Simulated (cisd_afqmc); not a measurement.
Input (AFQMC/CISD/cc-pVDZ; cisd_afqmc is a phaseless AFQMC code with CISD trial states that reads the integrals written by the unnamed code):

Unnamed-code input:
```python
import cisd_afqmc

open("ham.yaml", "w").write("""\
crystal:
  periodic: [false, false, false]
  atoms:
    - {symbol: B, position_ang: [0.24428647, 0.71505677, 0.54187041]}
    - {symbol: H, position_ang: [1.05280926, 0.25821112, 1.31472888]}
    - {symbol: H, position_ang: [0.70804423, 1.53498415, -0.21468434]}
    - {symbol: H, position_ang: [-0.78249731, 1.07057449, 1.07012175]}
    - {symbol: N, position_ang: [-0.19135181, -0.56011047, -0.42445202]}
    - {symbol: H, position_ang: [-0.59719740, -1.31116067, 0.12633074]}
    - {symbol: H, position_ang: [0.61428773, -0.93369692, -0.91793634]}
    - {symbol: H, position_ang: [-0.87741615, -0.27342271, -1.11674858]}
basis:
  gaussian:
    orbitals: cc-pVDZ
magnetization: {spin_polarized: false}
correlation: {method: ccsd, electrons: outside_noble_gas, hamiltonian_folder: ham}
""")
rep = cisd_afqmc.dft("ham.yaml")
e_ccsd = rep["correlation"]["coupled_cluster"]["energy"]["hartree"]
out = cisd_afqmc.run("ham", e_ccsd, trial="CISD", walkers=100, populations=8, threads=8, dt=0.005, steps=40, early=24, settle=10, least=32,
    cut=5e-5, rank_cut=2e-4, target=0.0004, seconds=1500, seed=1, memory=17280, gpu=False)
```

Output:

```
orbitals 56, occupied [7], factors 326 of 521, rank of the doubles 156 of 343
E(HF) = -82.623886
E(CCSD) on the cut factors = -82.958413, shift to the whole factors -0.000021
Energy of the trial state on the determinant = -82.958408
  tau behind 7.2 of longer steps, mean of the populations' last blocks
   2.0  -82.96560
   4.0  -82.96693
   6.0  -82.96669
   8.0  -82.96597
  10.0  -82.96591
blocks 342 (0 outliers left out), error by blocks joined: 1: 0.00018, 2: 0.00022, 4: 0.00027, 8: 0.00031, 16: 0.00038
E(AFQMC/CISD) = -82.96636 +/- 0.00038
```

The error still grows at the longest joins of blocks, or few joins were possible, so the printed bar may be too narrow.
